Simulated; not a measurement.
Values are calculated unless marked as measured or tabulated.
The einsteinium ion Es11+, 88 electrons, occupied as [Hg] 5f6 6p2 (the NIST ground configuration).

Code: a radial shooting solver on a logarithmic mesh with Libxc functionals. Model: non-relativistic Kohn-Sham, LB94 model potential, spin-polarised, spherical densities, point nucleus; open shells are filled with parallel spins first (spin-orbit coupling, left out, can overturn this in heavy ions); relativity is left out, which matters for an element this heavy.

Energy parts (eV):
kinetic: 831596.57
electron-nucleus: -1955542.81
Hartree: 306749.77
(The LB94 potential has no energy functional, so no total or exchange-correlation energy is given.)

Orbitals (lengths in bohr, moments of r in powers of bohr; <r^-3> diverges for s and p1/2):
orbital,occ.,eigenvalue (eV),<r^-3>,<r^2>,<1/r>,<r>
1s up,1,-117435.3,-,0.0003108,98.48,0.01526
1s down,1,-117435.3,-,0.0003108,98.48,0.01526
2s up,1,-20853.42,-,0.004744,23.43,0.06366
2s down,1,-20853.42,-,0.004744,23.43,0.06366
2p up,3,-20241.71,35520,0.003474,23.50,0.05361
2p down,3,-20241.63,35520,0.003474,23.50,0.05361
3s up,1,-5537.196,-,0.02823,9.289,0.1575
3s down,1,-5536.382,-,0.02823,9.290,0.1575
3p up,3,-5230.633,8172,0.02565,9.264,0.1491
3p down,3,-5229.926,8174,0.02565,9.265,0.1490
3d up,5,-4655.432,1501,0.01926,9.227,0.1287
3d down,5,-4655.027,1501,0.01926,9.228,0.1287
4s up,1,-1598.479,-,0.1237,4.263,0.3319
4s down,1,-1598.152,-,0.1238,4.260,0.3320
4p up,3,-1452.571,2180,0.1231,4.195,0.3299
4p down,3,-1452.197,2176,0.1232,4.192,0.3301
4d up,5,-1179.075,372.6,0.1196,4.062,0.3232
4d down,5,-1178.565,371.9,0.1198,4.059,0.3234
4f up,7,-797.4318,100.6,0.1072,3.860,0.3043
4f down,7,-796.6178,100.5,0.1073,3.857,0.3045
5s up,1,-496.8951,-,0.4947,2.047,0.6661
5s down,1,-495.1314,-,0.4933,2.052,0.6651
5p up,3,-437.2606,569.8,0.5293,1.964,0.6877
5p down,3,-435.4003,573.8,0.5277,1.969,0.6866
5d up,5,-330.8100,84.86,0.6204,1.785,0.7414
5d down,5,-328.7734,85.60,0.6179,1.790,0.7398
5f up,6,-200.8898,15.99,0.9014,1.447,0.8859
5f down,0,-198.5381,16.23,0.8940,1.455,0.8821
6s up,1,-205.2814,-,1.892,1.007,1.308
6s down,1,-202.2906,-,1.887,1.010,1.306
6p up,2,-183.6496,147.9,2.125,0.9464,1.385
6p down,0,-180.5937,149.2,2.125,0.9485,1.385

The highest occupied level is 6p up at -183.65 eV. The configuration is held as typed, so some empty levels lie below it. The density falls to 0.001 e/bohr^3 at r = 2.60 bohr. For comparison, the ionisation energy in NIST's Atomic Spectra Database is 206 eV (theoretical). In exact Kohn-Sham theory the highest level is minus the ionisation energy, but local and semilocal functionals leave it too shallow, through self-interaction and a potential that decays too fast; potentials with the right tail come closer. Summed over all electrons, <r^2> = 27.91 bohr^2, which gives a Langevin (diamagnetic) susceptibility term of -22.1 x 10^-6 cm^3/mol. The electron density at the nucleus is 7.024e+05 e/bohr^3. Spin moment in Bohr magnetons: 8.

Time and hardware: the run behind this took 0.33 s of wall time on one thread (processor not recorded).
